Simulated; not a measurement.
Db I, configuration [Rn] 5f14 6d3 7s2.

Calculated with a radial shooting solver on a logarithmic mesh with Libxc functionals: scalar-relativistic Kohn-Sham, r2SCAN, spin-polarised, spherical densities, finite nucleus; open shells are filled with parallel spins first (spin-orbit coupling, left out, can overturn this in heavy ions); meta-GGA in the generalised Kohn-Sham scheme; Fermi nuclear charge, rms radius 5.96 fm (estimated from 0.836 A^(1/3) + 0.57 fm); hard spherical wall at 15 bohr.

Energy parts (eV):
part                       energy
total                 -1073575.27
kinetic                1351367.60
electron-nucleus      -2799118.37
Hartree                 390591.73
exchange-correlation    -16416.22

Orbitals (lengths in bohr, moments of r in powers of bohr; r(max) is where P^2 peaks):
orbital  occ.  eigenvalue (eV)    r(max)
1s up       1        -161794.9  0.006211
1s down     1        -161794.9  0.006211
2s up       1        -31973.34   0.03878
2s down     1        -31973.27   0.03878
2p up       3        -25055.48   0.03476
2p down     3        -25055.41   0.03476
3s up       1        -8421.824    0.1111
3s down     1        -8421.828    0.1111
3p up       3        -6551.195    0.1175
3p down     3        -6551.198    0.1175
3d up       5        -5251.037   0.09694
3d down     5        -5251.006   0.09694
4s up       1        -2318.554    0.2463
4s down     1        -2318.516    0.2463
4p up       3        -1709.944    0.2700
4p down     3        -1709.918    0.2700
4d up       5        -1212.025    0.2725
4d down     5        -1211.986    0.2725
4f up       7        -725.8927    0.2319
4f down     7        -725.8555    0.2319
5s up       1        -556.5229    0.4975
5s down     1        -556.3980    0.4975
5p up       3        -359.7387    0.5610
5p down     3        -359.6499    0.5610
5d up       5        -184.4781    0.6208
5d down     5        -184.4191    0.6209
5f up       7         -23.8253    0.7205
5f down     7         -23.5347    0.7201
6s up       1         -85.3435     1.026
6s down     1         -84.8152     1.024
6p up       3         -38.3461     1.254
6p down     3         -36.9064     1.245
6d up       3          -3.6191     1.826
6d down     0          -1.5107     1.813
6f up       0           2.5410     10.13
6f down     0           5.7621     7.341
7s up       1          -7.1775     2.616
7s down     1          -5.5056     2.743
7p up       0          -1.1531     3.900
7p down     0          -0.3239     4.007
7d up       0           1.5344     9.222
7d down     0           4.1486     6.834

The highest occupied level is 6d up at -3.619 eV. The spin density at the nucleus is 51.8 e/bohr^3 (1s 0.8, 2s -4.7, 3s 2.7, 4s 4.4, 5s 1.4, 6s -92.4, 7s 139.8). The pressure on the wall is 0.0000160 GPa.

Timing: the run behind this took 0.36 s on one thread (processor not recorded).
